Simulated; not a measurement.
A further run on C9H16B, a doped cluster cut from the lattice of diamond (B on a surface site).

```yaml
crystal:
  periodic: [false, false, false]
  atoms:
    - {symbol: C, position_ang: [-0.906590, 0.892490, -0.899327]}
    - {symbol: B, position_ang: [1.064042, -0.836947, -1.024614]}
    - {symbol: C, position_ang: [-0.896479, -0.876663, 0.886204]}
    - {symbol: C, position_ang: [0.898762, 0.907378, 0.904585]}
    - {symbol: C, position_ang: [-1.796256, 0.009031, 0.003745]}
    - {symbol: C, position_ang: [-0.117828, -1.866803, 0.071841]}
    - {symbol: C, position_ang: [-0.079543, -0.009712, -1.819239]}
    - {symbol: C, position_ang: [0.004719, 1.769186, -0.013326]}
    - {symbol: C, position_ang: [1.851210, 0.034300, 0.069649]}
    - {symbol: C, position_ang: [0.005880, -0.002239, 1.777945]}
    - {symbol: H, position_ang: [-1.575889, 1.553138, -1.496151]}
    - {symbol: H, position_ang: [1.684993, -1.703987, -1.636593]}
    - {symbol: H, position_ang: [-1.561995, -1.488474, 1.551568]}
    - {symbol: H, position_ang: [1.470916, 1.580136, 1.581926]}
    - {symbol: H, position_ang: [-2.469227, -0.622007, -0.615437]}
    - {symbol: H, position_ang: [-2.443281, 0.642883, 0.646754]}
    - {symbol: H, position_ang: [-0.696032, -2.464865, -0.654922]}
    - {symbol: H, position_ang: [0.653707, -2.452775, 0.605046]}
    - {symbol: H, position_ang: [-0.726599, -0.629988, -2.474238]}
    - {symbol: H, position_ang: [0.554214, 0.608711, -2.506924]}
    - {symbol: H, position_ang: [0.638753, 2.421433, -0.651957]}
    - {symbol: H, position_ang: [-0.622782, 2.448193, 0.604934]}
    - {symbol: H, position_ang: [2.544289, 0.687728, -0.516860]}
    - {symbol: H, position_ang: [2.514455, -0.570891, 0.725875]}
    - {symbol: H, position_ang: [-0.629526, 0.614769, 2.448985]}
    - {symbol: H, position_ang: [0.636067, -0.644012, 2.430530]}
basis:
  gaussian: {orbitals: def2-mTZVPP}
magnetization: {spin_polarized: true, initial_magnetization: 1}
hamiltonian: {xc: {name: B2GP-PLYP}}
accuracy: high
scf: {omitted_lower_state_checks: [starts]}
output: {forces: true}
```

```sh
$ dft run in.yaml --threads 2 --pin off --events-out ev --progress --plain --max-ram 32768MiB --backend cuda --devices 0, --max-vram 18GiB
```

It prints (some lines left out):

```
Functional definition: B2GP-PLYP
6354 factors; integrals over basis functions are off by at most 5.2e-8 eV
mean field evaluation 1: about -10230.7775 eV, gradient 4.7e1 eV
mean field evaluation 2: about -10230.7752 eV, gradient 4.7e1 eV
mean field evaluation 4: about -10241.7454 eV, gradient 4.4e0 eV
mean field evaluation 8: about -10241.8885 eV, gradient 5.2e-1 eV
mean field evaluation 16: about -10241.8938 eV, gradient 9.8e-4 eV
mean field -10241.89381963 eV, -376.3826556665 hartree, gradient 7.7e-8 eV, S^2 0.757550; 0 other end points of the search recorded, 0 dependent functions left out
10 core orbitals not correlated: weight in the atoms' cores, before any rotation towards them, 1.000 or more for the frozen orbitals, at most 0.000 for the correlated occupied ones
reference -10241.89384565 eV, -376.3826566226 hartree; 28, 27 occupied and 232, 233 virtual orbitals, 6354 factors
second order -44.19573961 eV of doubles, -0.00000000 eV of singles
mean field evaluation 32: about -10241.8896 eV, gradient 2.0e-2 eV
Total energy: -10257.80431191 eV, -376.9673554732 hartree
Atom 0 at    -0.906590     0.892490    -0.899327 Å, force    -0.434936     0.285582    -0.174927 eV/Å
Atom 1 at     1.064042    -0.836947    -1.024614 Å, force     0.490731     0.193350    -0.618297 eV/Å
Atom 2 at    -0.896479    -0.876663     0.886204 Å, force    -0.383941    -0.150038     0.344751 eV/Å
Atom 3 at     0.898762     0.907378     0.904585 Å, force     0.141634     0.231220     0.339379 eV/Å
Atom 4 at    -1.796256     0.009031     0.003745 Å, force    -0.303305     0.024450    -0.047487 eV/Å
Atom 5 at    -0.117828    -1.866803     0.071841 Å, force    -0.315381    -0.869038     0.359074 eV/Å
Atom 6 at    -0.079543    -0.009712    -1.819239 Å, force     0.323758    -0.114433    -0.393250 eV/Å
Atom 7 at     0.004719     1.769186    -0.013326 Å, force     0.018551     0.436878    -0.025508 eV/Å
Atom 8 at     1.851210     0.034300     0.069649 Å, force     0.442468    -0.049562    -0.080721 eV/Å
Atom 9 at     0.005880    -0.002239     1.777945 Å, force     0.052443     0.012716     0.362132 eV/Å
Atom 10 at    -1.575889     1.553138    -1.496151 Å, force     0.414135    -0.357624     0.329941 eV/Å
Atom 11 at     1.684993    -1.703987    -1.636593 Å, force    -0.354311     0.391344     0.353110 eV/Å
Atom 12 at    -1.561995    -1.488474     1.551568 Å, force     0.392747     0.282271    -0.367807 eV/Å
Atom 13 at     1.470916     1.580136     1.581926 Å, force    -0.303740    -0.377400    -0.403112 eV/Å
Atom 14 at    -2.469227    -0.622007    -0.615437 Å, force     0.383456     0.340243     0.329822 eV/Å
Atom 15 at    -2.443281     0.642883     0.646754 Å, force     0.378669    -0.357718    -0.334726 eV/Å
Atom 16 at    -0.696032    -2.464865    -0.654922 Å, force     0.384848     0.396833     0.407514 eV/Å
Atom 17 at     0.653707    -2.452775     0.605046 Å, force    -0.441093     0.374403    -0.338295 eV/Å
Atom 18 at    -0.726599    -0.629988    -2.474238 Å, force     0.327860     0.343490     0.377267 eV/Å
Atom 19 at     0.554214     0.608711    -2.506924 Å, force    -0.423601    -0.264007     0.331947 eV/Å
Atom 20 at     0.638753     2.421433    -0.651957 Å, force    -0.333831    -0.385699     0.336409 eV/Å
Atom 21 at    -0.622782     2.448193     0.604934 Å, force     0.331263    -0.390531    -0.324876 eV/Å
Atom 22 at     2.544289     0.687728    -0.516860 Å, force    -0.384477    -0.321231     0.322731 eV/Å
Atom 23 at     2.514455    -0.570891     0.725875 Å, force    -0.396188     0.325048    -0.320111 eV/Å
Atom 24 at    -0.629526     0.614769     2.448985 Å, force     0.327956    -0.346350    -0.393491 eV/Å
Atom 25 at     0.636067    -0.644012     2.430530 Å, force    -0.335717     0.345803    -0.371470 eV/Å
Dipole moment:    -0.314717    -0.064863     0.276261 e Å
Checks for a lower state left out: starts
```

Hardware: 2 threads of AMD EPYC 7R13 on a shared host and a share (18 GiB) of an NVIDIA H100 80GB HBM3. Wall time 58 s, peak host memory 4.5 GiB.

Correlated methods freeze 10 core orbitals.
